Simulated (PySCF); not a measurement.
# Electron correlation in Cm(77+) (curium, charge +77)

[Ar] 3d1, 2D determinant. Computed with PySCF 2.14 in an even-tempered Gaussian basis (16 s from 27 bohr⁻², ratio 2.5; 13 p from 35 bohr⁻², ratio 2.5; 7 d from 35 bohr⁻², ratio 2.5; 4 f from 120 bohr⁻², ratio 2.7; 3 g from 180 bohr⁻², ratio 2.7), with the spin-free X2C one-electron Hamiltonian (Gaussian nucleus). Frozen: [Ne]; 9 electrons correlated; the 26 highest virtual orbitals of each spin left out.

MP2 pair energies summed by pair of shells (mhartree):

| pair | energy | share (%) |
| --- | --- | --- |
| 3p-3p | -353.66 | 70.3 |
| 3s-3p | -63.14 | 12.6 |
| 3p-3d | -59.39 | 11.8 |
| 3s-3s | -14.57 | 2.9 |
| 3s-3d | -12.33 | 2.5 |

Total MP2 correlation energy: -503.09 mhartree.

At this charge the one-electron X2C treatment keeps the bare 1/r₁₂, with no two-electron picture change or Breit term. The effect here is smaller than on the frozen 1s shell; and a scalar Hamiltonian misses the large spin-orbit splitting of the p shells, which matters for ns² → np² pairs.
